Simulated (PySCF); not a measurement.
Spin states and ions at one geometry of ThO2(CO)4

PySCF 2.14.0, RKS PBE0, Th Stuttgart RSC 1997 with ECP60, O def2-SVP, C def2-SVP; non-relativistic Hamiltonian with scalar-relativistic core potentials where named; density fitting; no spin-orbit coupling; singlets restricted, open shells unrestricted. The geometry is relaxed for charge 0, singlet, vacuum:

```xyz
11

Th    0.1254   -0.0998    0.0000
O    -0.5439    0.5648    1.6797
O    -0.5439    0.5648   -1.6797
C     3.0975    0.3795    0.0000
O     4.1842    0.6687    0.0000
C     0.6362    2.6979    0.0000
O     0.4113    3.8015    0.0000
C    -2.6696   -0.6315    0.0000
O    -3.7767   -0.4242    0.0000
C    -0.3819   -3.0620    0.0000
O    -0.7049   -4.1391    0.0000
```

Energies count from the relaxed state; an electron taken off or put on is at rest in vacuum. Charges and spins are Mulliken's.

Question: Order these states by energy, lowest first.
A. charge 0, singlet, vacuum
B. charge +1, doublet, vacuum
C. charge 0, triplet, vacuum
D. charge -1, doublet, vacuum

Answer: D (-1.03 eV), A (0.00 eV), C (2.46 eV), B (7.81 eV).

Question: How do charge and spin on the first atom follow?

Answer: 
```json
{"state": "charge 0, singlet, vacuum", "spin squared": "0.00", "charge on Th1 (e)": "0.63", "spin on Th1 (e)": "0.00", "dipole about the centre of mass (D)": "6.71"}
{"state": "charge 0, triplet, vacuum", "spin squared": "2.01", "charge on Th1 (e)": "0.76", "spin on Th1 (e)": "0.57", "dipole about the centre of mass (D)": "1.50"}
{"state": "charge +1, doublet, vacuum", "spin squared": "0.76", "charge on Th1 (e)": "1.21", "spin on Th1 (e)": "0.08", "dipole about the centre of mass (D)": "5.07"}
{"state": "charge -1, doublet, vacuum", "spin squared": "0.75", "charge on Th1 (e)": "0.21", "spin on Th1 (e)": "0.34", "dipole about the centre of mass (D)": "1.90"}
```

With an electron taken off (doublet) the charges change, summed by element, by Th +0.59 e, O +0.48 e, C -0.06 e. The vertical ionisation energy is 7.81 eV, against −ε(HOMO) = 6.04 eV of the relaxed state. The level lies 1.8 eV too high, as is usual for semilocal functionals and global hybrids, which keep a self-interaction error.

With an electron put on (doublet) the charges change, summed by element, by Th -0.42 e, O -0.37 e, C -0.21 e. The vertical electron affinity is 1.03 eV, against −ε(LUMO) = 2.58 eV of the relaxed state. The basis has no diffuse functions, which an added electron needs. The added electron's level lies above zero.

Open shells may have lower solutions than those found.

No frequency check is given that shows the relaxed geometry to be a minimum, and it was reached by following one of several unstable modes of a saddle point.

Cost: 5 timed runs behind this (inputs of 11 atoms) needed 35 s to 21 min of wall time each (median 65 s), on 4 threads of Arm Neoverse N1. The hosts were shared, so the times are rough.
